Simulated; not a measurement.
Basis-set extrapolation for C₂H₃ClSi (`[SiH3]C#CCl`) (PBE0-D4/def2-TZVP geometry, frozen core). Multiplicity 1, RHF reference.

```csv
,def2-TZVPP,def2-QZVPP
HF,-825.896476,-825.921194
MP2 correlation,-0.612712,-0.659988
CCSD(T) correlation,-0.681592,not run
```

Energies in hartree. Use E(X) = E(∞) + A·exp(−7.88·√X) for Hartree–Fock and E(X) = E(∞) + B·X^(−2.97) for correlation, with X = 3 and 4, and add CCSD(T) minus MP2 of the smaller set to the MP2 limit.

Task: What is the CCSD(T) energy at the basis-set limit?

Result: HF limit: -825.921194 + (-0.024718) × 0.13774 = -825.92460. MP2 limit: -0.659988 + (-0.047276) × 0.74074 = -0.69501. Higher-order term: -0.681592 − (-0.612712) = -0.06888. Total: -826.68849 hartree, 3.00 eV below CCSD(T)/def2-TZVPP.

Wall times of runs on this molecule (7 atoms): PBE0-D4/def2-TZVPP single point, 6 s; PBE0-D4/def2-TZVP vibrational analysis, 77 s. They ran on 4 threads (processor not recorded). The program was a development build.
